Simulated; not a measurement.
Results of a calculation; reference values are marked as such.
Sg, configuration [Rn] 5f14 6d4 7s2 (the NIST ground configuration).

Level of theory: scalar-relativistic Kohn-Sham, PBEsol, spin-polarised, spherical densities, finite nucleus; open shells are filled with parallel spins first (spin-orbit coupling, left out, can overturn this in heavy ions); Fermi nuclear charge, rms radius 5.97 fm (estimated from 0.836 A^(1/3) + 0.57 fm); hard spherical wall at 2 bohr (a radial shooting solver on a logarithmic mesh with Libxc functionals).

Energy parts (hartree):
| part | energy |
|---|---|
| total | -40422.4675 |
| kinetic | 51323.3201 |
| electron-nucleus | -106097.1628 |
| Hartree | 14962.3278 |
| exchange-correlation | -610.9527 |

Orbitals (lengths in bohr, moments of r in powers of bohr; <r^-3> diverges for s and p1/2):
| orbital | occ. | eigenvalue (hartree) | <1/r> | <r> | <r^-3> |
|---|---|---|---|---|---|
| 1s up | 1 | -6084.249 | 163.1 | 0.01087 | - |
| 1s down | 1 | -6084.249 | 163.1 | 0.01087 | - |
| 2s up | 1 | -1203.492 | 38.54 | 0.04560 | - |
| 2s down | 1 | -1203.479 | 38.54 | 0.04560 | - |
| 2p up | 3 | -937.5874 | 29.09 | 0.04466 | 89170 |
| 2p down | 3 | -937.5756 | 29.09 | 0.04466 | 89170 |
| 3s up | 1 | -315.0257 | 13.93 | 0.1184 | - |
| 3s down | 1 | -315.0199 | 13.93 | 0.1184 | - |
| 3p up | 3 | -243.4312 | 11.34 | 0.1263 | 22900 |
| 3p down | 3 | -243.4251 | 11.34 | 0.1263 | 22900 |
| 3d up | 5 | -194.6393 | 10.31 | 0.1160 | 2177 |
| 3d down | 5 | -194.6296 | 10.31 | 0.1160 | 2177 |
| 4s up | 1 | -84.75859 | 6.104 | 0.2532 | - |
| 4s down | 1 | -84.74741 | 6.104 | 0.2532 | - |
| 4p up | 3 | -61.54021 | 5.110 | 0.2799 | 6469 |
| 4p down | 3 | -61.52979 | 5.110 | 0.2798 | 6468 |
| 4d up | 5 | -42.96110 | 4.591 | 0.2890 | 574.8 |
| 4d down | 5 | -42.94885 | 4.591 | 0.2890 | 574.8 |
| 4f up | 7 | -24.90715 | 4.244 | 0.2767 | 134.1 |
| 4f down | 7 | -24.89516 | 4.244 | 0.2767 | 134.1 |
| 5s up | 1 | -18.49161 | 2.855 | 0.5074 | - |
| 5s down | 1 | -18.46410 | 2.855 | 0.5075 | - |
| 5p up | 3 | -10.94631 | 2.374 | 0.5831 | 1739 |
| 5p down | 3 | -10.92168 | 2.373 | 0.5832 | 1738 |
| 5d up | 5 | -4.45623 | 1.992 | 0.6722 | 130.2 |
| 5d down | 5 | -4.43166 | 1.993 | 0.6715 | 130.3 |
| 6s up | 1 | -1.04251 | 1.244 | 1.061 | - |
| 6s down | 1 | -0.96643 | 1.254 | 1.055 | - |
| 6p up | 3 | 0.95467 | 1.085 | 1.182 | 387.8 |
| 6p down | 3 | 1.06048 | 1.091 | 1.178 | 395.1 |
| 5f up | 7 | 1.40736 | 1.491 | 0.8601 | 18.50 |
| 5f down | 7 | 1.45182 | 1.501 | 0.8540 | 18.78 |
| 6d up | 4 | 3.13816 | 1.040 | 1.252 | 40.43 |
| 6d down | 0 | 3.25857 | 1.042 | 1.250 | 40.64 |
| 7s up | 1 | 5.46082 | 1.184 | 1.248 | - |
| 7s down | 1 | 5.55287 | 1.179 | 1.251 | - |
| 6f up | 0 | 5.95534 | 1.166 | 1.210 | 14.94 |
| 6f down | 0 | 6.06467 | 1.158 | 1.214 | 14.72 |
| 7p up | 0 | 7.84218 | 1.218 | 1.220 | 643.4 |
| 7p down | 0 | 7.92344 | 1.216 | 1.222 | 642.4 |
| 7d up | 0 | 10.61649 | 1.261 | 1.188 | 73.88 |
| 7d down | 0 | 10.69481 | 1.261 | 1.189 | 74.02 |

The highest occupied level is 7s down at 151.10 eV. The configuration is held as typed, so some empty levels lie below it. Summed over all electrons, <r^2> = 44.85 bohr^2, which gives a Langevin (diamagnetic) susceptibility term of -35.5 x 10^-6 cm^3/mol. The electron density at the nucleus is 2.339e+07 e/bohr^3 (large components only). Spin moment in Bohr magnetons: 4. The pressure on the wall is 32200 GPa. The spin density at the nucleus is -87.6 e/bohr^3 (1s -2.6, 2s -19.1, 3s 5.2, 4s 11.8, 5s 1.9, 6s -144.7, 7s 60.0). The density falls to 0.001 e/bohr^3 at r = 1.98 bohr.

Cost: the run behind this took 0.45 s of wall time on one thread (processor not recorded).
